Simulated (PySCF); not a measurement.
**Computed vibrations of [Ra(mal)]+**

[Ra(mal)]+ (singlet). PySCF 2.14.0, RKS PBE0, Ra CRENBL with ECP78, O def2-SVP, C def2-SVP, H def2-SVP; non-relativistic Hamiltonian with scalar-relativistic core potentials where named; density fitting; no spin-orbit coupling. Central differences of gradients.

```xyz
9

Ra    0.0000    0.0000   -0.6855
O     1.4357    0.0000    1.3401
O    -1.4357    0.0000    1.3401
C     1.2396    0.0000    2.5934
C    -1.2396    0.0000    2.5934
C     0.0000    0.0000    3.2453
H     2.1424    0.0000    3.2334
H    -2.1424    0.0000    3.2334
H     0.0000    0.0000    4.3362
```

Run from Python with OMP_NUM_THREADS=2. Where DIIS fails, smearing, a level shift and second-order steps follow.
It took 2.2 min on 2 threads of Intel(R) Xeon(R) Platinum 8488C (Sapphire Rapids) (shared host).

(1) What are the harmonic wavenumbers and infrared intensities?

(2) Is this a minimum?

Answers

(1) Modes are labelled in C2v; negative numbers are unstable modes, those under 60 cm⁻¹ near the noise; a finer grid moves soft modes by up to 10 cm⁻¹.
| cm⁻¹ | km/mol | symmetry |
| --- | --- | --- |
| 107 | 22.7 | b1 |
| 193 | 12.7 | a1 |
| 247 | 0.0 | a2 |
| 270 | 5.7 | b2 |
| 356 | 61.9 | a1 |
| 403 | 33.4 | b1 |
| 498 | 36.0 | b2 |
| 824 | 14.3 | b1 |
| 923 | 5.4 | a1 |
| 1027 | 5.2 | b1 |
| 1030 | 12.0 | a1 |
| 1061 | 0.0 | a2 |
| 1158 | 0.5 | b2 |
| 1366 | 136.9 | b2 |
| 1411 | 128.6 | a1 |
| 1516 | 60.2 | b2 |
| 1572 | 452.2 | b2 |
| 1711 | 593.5 | a1 |
| 3087 | 41.4 | a1 |
| 3087 | 30.8 | b2 |
| 3245 | 0.9 | a1 |

(2) Yes. Ideal gas at 298.15 K and 1 bar: S = 346.1 J/(mol K), Cp = 93.0 J/(mol K), H − H(0 K) = 18.8 kJ/mol (rigid rotor, harmonic modes, spin degeneracy alone).
